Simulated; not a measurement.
One start relaxed at several levels (unnamed code in def2-TZVP; PBE unrestricted, r2SCAN unrestricted, B3LYP (VWN5) unrestricted, PBE0 unrestricted): [H8N3Si3]+, multiplicity 1.

```xyz
14

N      0.7210    -1.5509     0.1424
Si     1.8051    -0.3347    -0.1744
N      1.1706     1.2419    -0.2520
Si    -0.5081     1.7175    -0.0017
N     -1.4884     0.2386    -0.1302
Si    -1.1174    -1.4269     0.2359
H      1.0709    -2.4671     0.2488
H      3.2335    -0.6052    -0.3746
H      1.8313     1.9609    -0.4436
H     -0.8308     2.5902    -1.0813
H     -0.4981     2.3043     1.3537
H     -2.3780     0.4309    -0.2895
H     -1.5919    -2.2601    -0.8427
H     -1.4195    -1.8394     1.6090
```
Charge +1, spin multiplicity 1.

Bonds are judged by distance (1.2 times the sum of covalent radii, 1.32 for bridging hydrogen, 1.5 where pieces are held stiffly; atoms across a flat four-ring of two O, N, S or halogen bridges, and doubly bridged s-block atoms, are not joined).

| level | first stationary point | lowering from it (kcal/mol) | final structure | point group | N–Si bonds (Å) | N–H bonds (Å) | Si–H bonds (Å) | lowest mode (cm⁻¹) | rough cost (core-s, shared machine) |
|---|---|---|---|---|---|---|---|---|---|
| PBE | minimum | 0.0 | same bonds | Cs | 1.663 to 1.811 | 1.020 to 1.023 | 1.477 to 1.485 | 86 | 600 |
| r2SCAN | minimum | 0.0 | same bonds | Cs | 1.650 to 1.795 | 1.013 to 1.016 | 1.466 to 1.475 | 86 | 1000 |
| B3LYP (VWN5) | minimum | 0.0 | same bonds | Cs | 1.651 to 1.802 | 1.013 to 1.016 | 1.462 to 1.472 | 93 | 1000 |
| PBE0 | minimum | 0.0 | same bonds | Cs | [?] | [?] | [?] | 90 | 2000 |

### Question
Estimate the withheld PBE0 entries.

### Answer

- PBE0, N–Si bonds (Å): 1.647 to 1.794
- PBE0, N–H bonds (Å): 1.012 to 1.015
- PBE0, Si–H bonds (Å): 1.467 to 1.476

No other multiplicity that converged ends lower. At the end point <S²> = 0.00.
